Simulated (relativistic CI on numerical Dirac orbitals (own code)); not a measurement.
# Energy levels of Bk²³⁺

These numbers are calculated, not measured: Dirac-Coulomb-Breit CI, orbitals from a KLI potential per configuration, QED by a radiative potential, unscaled Slater integrals (own radial code, finite nucleus).

CI space (outside the closed core [Kr] 4d10 4f14): 5s2 5p6 5d6, 5s2 5p6 5d5 5f, 5s2 5p5 5d7, 5s2 5p6 5d5 6s, 5s2 5p6 5d5 5g, 5s 5p6 5d7, 5s2 5p5 5d6 5f, 5s2 5p6 5d5 6p, 5s2 5p6 5d4 5f 6s, 5s2 5p6 5d4 6s 6p, 5s2 5p5 5d6 5g, 5s 5p6 5d6 5f, 5s2 5p6 5d5 7s, 5s2 5p6 5d5 8s, 5s2 5p6 5d4 6s2, 5s2 5p6 5d3 5f 6s2, 5s2 5p6 5d3 5g 6s2, 5s2 5p5 5d4 5f 6s2, 5p6 5d8, 5p5 5d9, 5p5 5d8 5f. Double excitations out of closed p, d and f shells are left out; levels of such configurations are missing from the list, as are those of other unlisted configurations, and high levels can miss mixing partners. These lack a partner that the ground configuration has and come out too high: 5s2 5p5 5d6 5g.

The lowest level is 5s2 5p6 5d6 3F_4, with 39 % of that term; Hund's rules for 5s2 5p6 5d6 give 5D with J = 4, of which the calculation keeps J, while another term leads.

```
No.  Configuration  Term  J   E (eV)   %  Next component (%)  Landé g
  1    5s2 5p6 5d6    3F  4   0.0000  39               34 5D    1.263
  2    5s2 5p6 5d6    3P  2   1.9829  39               21 3D    1.282
  3    5s2 5p6 5d6    3P  0   6.7892  51               28 1S         
  4    5s2 5p6 5d6    5D  3  12.2590  65               21 3F    1.369
  5    5s2 5p6 5d6    5D  4  12.8053  43               23 3H    1.175
  6    5s2 5p6 5d6    5D  1  13.6333  50               29 3P    1.293
  7    5s2 5p6 5d6    3G  5  14.8675  59               40 3H    1.131
  8    5s2 5p6 5d6    3H  6  14.9531  66               33 1I    1.110
  9    5s2 5p6 5d6    3F  2  16.6816  49               23 1D    0.969
 10    5s2 5p6 5d6    3D  3  17.0228  29               28 3G    1.053
 11    5s2 5p6 5d6    3P  0  19.2792  70               23 1S         
 12    5s2 5p6 5d6    3P  1  20.3268  60               31 3D    1.188
 13    5s2 5p6 5d6    3D  2  20.5419  34               20 3F    1.138
 14    5s2 5p6 5d6    1G  4  20.5926  41               29 3G    1.048
 15    5s2 5p6 5d6    3F  3  21.1424  55               36 1F    1.071
 16    5s2 5p6 5d6    5D  2  26.5425  58               30 3P    1.444
 17    5s2 5p6 5d6    5D  0  27.5075  60               39 1S         
 18    5s2 5p6 5d6    3H  4  28.1895  41               38 3F    1.102
 19    5s2 5p6 5d6    5D  3  28.9145  27               25 3D    1.202
 20    5s2 5p6 5d6    3H  5  29.1945  59               40 3G    1.098
 21    5s2 5p6 5d6    1I  6  30.1945  66               33 3H    1.053
 22    5s2 5p6 5d6    3F  3  30.7839  42               40 3G    0.975
 23    5s2 5p6 5d6    3D  1  31.4766  48               45 3P    1.014
 24    5s2 5p6 5d6    1G  4  32.1939  53               28 3G    1.049
 25    5s2 5p6 5d6    3F  2  32.4642  34               30 3P    1.048
 26    5s2 5p6 5d6    3F  2  35.7244  67               19 3P    0.887
 27    5s2 5p6 5d6    3F  4  36.4884  63               30 1G    1.166
 28    5s2 5p6 5d6    1D  2  41.1155  79                8 3P    1.020
 29    5s2 5p6 5d6    3P  1  42.7907  64               35 5D    1.499
 30    5s2 5p6 5d6    1S  0  45.5507  76               19 3P
```

Energies count from the lowest computed level.

The mean weight of the leading LS term, summed over parents, in these 30 levels is 53 %, and that of the leading jj configuration (from the same eigenvectors) 95 %, so jj coupling describes them better and the LS labels are nominal.

At this charge energies of transitions that change n are usually good to better than 1 %, and those within a shell (Δn = 0) to a few per cent. Terms inside the open d or f shell come out 10 to 20 % too wide with unscaled integrals.

LS names give the leading component of a level, which can be under half, so a name can repeat, a term be missing and a line seem to break the LS rules.

Timing: the run behind this took 11 s of wall time on one thread of Intel Xeon 6975P-C (Granite Rapids). The host was shared with other jobs.
